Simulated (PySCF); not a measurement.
A series of derivatives of CC([SiH3])[SiH2]C[SiH3]

Parent skeleton `[CH3:1][CH:2]([SiH3:3])[SiH2:4][CH2:5][SiH3:6]`; one hydrogen on atom 3 is replaced by X. Hydrogens on one atom are averaged.

Method: coordinates at the GFN2-xTB level, NMR shieldings at PBE0/pcSseg-1/GIAO, in PySCF 2.14 (gas phase, equivalent nuclei averaged, one conformer, relativity neglected).

Referencing at the same level of theory: TMS for ¹³C and ²⁹Si and ¹H.

Known members:
```
    X    C1    C2    Si3    Si4     C5    Si6  H(C1)  H(C2)  H(Si3)
  NH2  11.1   5.5  -27.2  -36.1  -14.0  -74.6   1.22   0.40    4.80
  CHO  15.3  -0.6  -51.4  -26.2  -12.7  -71.9   1.29   0.26    4.44
N=CH2  12.6   2.5  -27.9  -32.2  -12.9  -74.7   1.17   0.26    5.17
```

Four more derivatives gave (δ, ppm):
```tsv
compound	C1	C2	Si3	Si4	C5	Si6	H(C1)	H(C2)	H(Si3)
1	7.2	7.9	8.7	-35.6	-14.3	-74.6	1.04	0.61	5.12
2	13.3	4.8	-64.9	-27.5	-9.9	-75.4	1.24	0.62	4.36
3	10.0	9.9	-11.8	-35.7	-14.2	-74.7	1.14	0.52	5.07
4	13.7	5.1	-34.3	-35.8	-14.0	-74.5	1.24	0.16	4.16
```

Question: Their substituents are CH3, CN, Cl, F. Which is which?

Answer: 1: X = F (C[C@H]([SiH2]F)[SiH2]C[SiH3]); 2: X = CN (C[C@@H]([SiH2]C#N)[SiH2]C[SiH3]); 3: X = Cl (C[C@H]([SiH2]Cl)[SiH2]C[SiH3]); 4: X = CH3 (C[SiH2][C@H](C)[SiH2]C[SiH3]).

Time and hardware: 7 timed runs behind this (PBE0/pcSseg-1 NMR shielding; inputs of 20 to 23 atoms) took 70 s to 1.9 min of wall time each (median 86 s), on one thread of Arm Neoverse N1. The hosts were shared, so the times are rough.
